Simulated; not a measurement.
Reactions of C₃H₁₀SSi (`CC[SiH2]SC`).

Gas-phase electronic energies from the program, PBE0-D4/def2-TZVP geometries. CCSD(T)/CBS adds triple-zeta CCSD(T) − MP2 to the extrapolated MP2 energy (def2 sets, frozen cores). This one scheme is used for every species. Functionals use def2-TZVPP. def2 core potentials past Kr. For I outer-core shells are correlated without core-valence functions, which leaves a few kJ/mol of doubt a bond. Each species was taken in one conformer, which may not be the lowest.

| reaction | ωB97X-V (kJ/mol) |
| --- | --- |
| `CC[SiH2]SC` + `BN[SiH3]` → `BN([SiH3])CC` + `CS[SiH3]` | 61 |
| `CC[SiH2]SC` + H₂O → `CS[SiH2]O` + `CC` | -106 |
| `CC[SiH2]SC` → `CCSC` + `[SiH2]` | 336 |
| `CC[SiH2]SC` + `CBS` → `CB[SiH2]SC` + `CCS` | 156 |
| `CC[SiH2]SC` + HI → `CC[SiH2]I` + CH₃SH | -30 |

Question: Give the CCSD(T)/CBS values in the same order. (Best estimate.)

Answer: the program gave: 63, -101, 328, 159, -33 kJ/mol.

Largest T1 diagnostic: 0.014, for `[SiH2]`.

Wall times of runs on species here: PBE0-D4/def2-TZVP vibrational analysis (13 runs), 0.8 s to 7.2 min each. They ran on 2 to 4 threads of various Arm Neoverse and Intel Xeon processors (where recorded). Some shared hosts; development build.
